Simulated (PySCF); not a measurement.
**Electron correlation in Po⁺ (polonium, charge +1)**

[Xe] 4f14 5d10 6s2 6p3, high-spin 4S determinant. Computed with PySCF 2.14 in aug-cc-pwCVDZ-PP with ECP60MDF, with a scalar-relativistic core potential. Frozen: 5s2 5p6 5d10; 5 electrons correlated.

```json
{"level": "CCSD", "correlation energy (mhartree)": "-53.79"}
{"level": "(T)", "correlation energy (mhartree)": "-0.65"}
{"level": "CCSD(T)", "correlation energy (mhartree)": "-54.44"}
```

Diagnostics: T1 = 0.0030, D1 = 0.0076, largest double amplitude 0.036.

Task: Is a single reference adequate?

Result: Yes, within this model without spin-orbit coupling: T1 lies below 0.03 and no double amplitude reaches 0.07.

Spin-orbit coupling is strong in this species, so the high-spin LS determinant is a model state.
